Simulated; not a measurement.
All-electron atom: the titanium ion Ti2+ in [Ne] 3s1.5 3p6 3d2 4f0.5 (fractional occupations, a model configuration).

Method: Dirac Kohn-Sham, PBE, spin-unpolarised, spherical densities, finite nucleus; open shells fill j = l - 1/2 first; Fermi nuclear charge, rms radius 3.5921 fm; computed with a radial shooting solver on a logarithmic mesh with Libxc functionals.

Energy parts (eV):
part                      energy
total                 -23167.582
kinetic                23394.049
electron-nucleus      -54674.947
Hartree                 9237.064
exchange-correlation   -1123.748

Orbitals (lengths in bohr, moments of r in powers of bohr; <r^-3> diverges for s and p1/2):
orbital  occ.  eigenvalue (eV)      <r>    <r^-3>
1s1/2       2        -4892.918  0.06958         -
2s1/2       2        -560.5990   0.3246         -
2p1/2       2        -471.8774   0.2879         -
2p3/2       4        -466.0975   0.2906     260.3
3s1/2     1.5         -85.0153   0.9977         -
3p1/2       2         -61.4893    1.062         -
3p3/2       4         -60.8101    1.069     30.79
3d3/2       2         -25.2580    1.322     2.436
3d5/2       0         -25.1992    1.325     2.411
4f5/2     0.5          -5.4889    6.494  0.008699
4f7/2       0          -5.4888    6.494  0.008697

The highest occupied level is 4f5/2 at -5.489 eV. The configuration is held as typed, so some empty levels lie below it. The electron density at the nucleus is 8471 e/bohr^3. The density falls to 0.001 e/bohr^3 at r = 3.10 bohr. Summed over all electrons, <r^2> = 38.44 bohr^2, which gives a Langevin (diamagnetic) susceptibility term of -30.4 x 10^-6 cm^3/mol.

Time and hardware: the run behind this took 0.1 s (wall time) on one thread (processor not recorded).
